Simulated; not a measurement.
Results of a calculation; reference values are marked as such.
Og I, configuration [Rn] 5f14 6d10 7s2 7p6 (a chosen configuration; the ground configuration is not known). Code: a radial shooting solver on a logarithmic mesh with Libxc functionals. Model: Dirac Kohn-Sham, revPBE, spin-unpolarised, spherical densities, point nucleus.

Spin-orbit splittings of the eigenvalues, e(l+1/2) - e(l-1/2), with zeta = 2 splitting/(2l+1) and mean radii in bohr:

| shell | occ. | splitting (eV) | zeta (eV) | <r> j=l-1/2 | <r> j=l+1/2 |
|---|---|---|---|---|---|
| 2p | 6 | 14960 | 9974 | 0.02723 | 0.04196 |
| 3p | 6 | 3659 | 2439 | 0.08837 | 0.1147 |
| 3d | 10 | 568.9 | 227.6 | 0.09744 | 0.1042 |
| 4p | 6 | 1062 | 707.8 | 0.2020 | 0.2493 |
| 4d | 10 | 157.6 | 63.03 | 0.2401 | 0.2519 |
| 4f | 14 | 47.15 | 13.47 | 0.2307 | 0.2362 |
| 5p | 6 | 315.8 | 210.6 | 0.4103 | 0.5001 |
| 5d | 10 | 42.02 | 16.81 | 0.5224 | 0.5470 |
| 5f | 14 | 9.766 | 2.790 | 0.6066 | 0.6206 |
| 6p | 6 | 75.51 | 50.34 | 0.8432 | 1.057 |
| 6d | 10 | 6.917 | 2.767 | 1.264 | 1.346 |
| 7p | 6 | 9.280 | 6.187 | 2.084 | 2.981 |

Cost: the calculation behind this took 0.26 s of wall time on one thread (processor not recorded).
